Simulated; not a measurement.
Two isomers of CH5BGeO: A = `B1[CH2][GeH2][O]1`, B = `[BH2][GeH]1[CH2][O]1`.

Calculated with an electronic-structure code (gas phase, PBE0-D4/def2-TZVP geometries, no zero-point term in ΔE). CCSD(T)/CBS is the MP2 limit (def2-TZVPP, def2-QZVPP) plus CCSD(T) − MP2 in def2-TZVPP, frozen cores. DFT in def2-TZVPP. B3LYP here is the variant with VWN-RPA as its local correlation; programs differ in this. For Ge outer-core shells are correlated without core-valence functions, which leaves a few kJ/mol of doubt a bond. Scalar relativity is left out up to krypton.

A:

```xyz
9

B     1.077    0.444   -0.495
C     0.201   -0.891   -0.360
Ge   -0.956    0.322    0.636
O     0.429    1.448    0.153
H     2.128    0.618   -1.048
H     0.650   -1.707    0.208
H    -0.207   -1.294   -1.288
H    -1.047    0.235    2.168
H    -2.274    0.825    0.025
```

B:

```xyz
9

B    -1.361   -0.779   -1.022
Ge   -0.500    0.402    0.345
C     1.444    0.398    0.454
O     0.817   -0.465    1.336
H    -0.785   -1.774   -1.334
H    -2.378   -0.465   -1.559
H    -1.151    1.455    1.243
H     2.017   -0.064   -0.351
H     1.897    1.291    0.888
```

Problem. Which isomer does CCSD(T)/CBS put lower? Give the gap. (Best estimate.)

Solution. The calculation gave: A, by 316.4 kJ/mol.

Problem. Give E(B) − E(A) in kJ/mol with HF/def2-TZVPP, BLYP-D4, LDA (SPW92), CCSD(T)/def2-TZVPP, MP2/def2-TZVPP, B3LYP-D4, ωB97M-V. (Estimate.)

Solution. Computed: HF/def2-TZVPP 348.8, BLYP-D4 290.0, LDA (SPW92) 311.0, CCSD(T)/def2-TZVPP 321.9, MP2/def2-TZVPP 330.6, B3LYP-D4 309.2, ωB97M-V 330.1. None reverses the order clearly.

Problem. Does the order hold for the free energy at 298.15 K (harmonic terms from PBE0-D4)? (An estimate is asked.)

Solution. The program gave: Yes: G(B) − G(A) = +311.1 kJ/mol.

Largest T1 diagnostic: 0.018.

At CCSD(T), def2-SVP lies +19.8 kJ/mol from the extrapolated value and def2-TZVPP +5.5 kJ/mol. From PBE to PBE0 (25 % exact exchange), in def2-TZVPP and without D4, E(B) − E(A) moves by +22.5 kJ/mol.

Wall times of runs on species here (9 atoms): BLYP-D4/def2-TZVPP single point (2 runs), 3.2 to 3.4 s each; B3LYP-D4/def2-TZVPP single point (2 runs), 6.5 to 7.5 s each; B97M-V/def2-TZVPP single point (2 runs), 14 to 16 s each; wB97M-V/def2-TZVPP single point (2 runs), 17 to 19 s each; PBE0-D4/def2-TZVP relaxation (2 runs), 30 to 62 s each; PBE0-D4/def2-TZVP vibrational analysis (2 runs), 2.7 to 3 min each. They ran on 2 threads of Arm Neoverse V1. The hosts were shared with other jobs. The program was a development build.
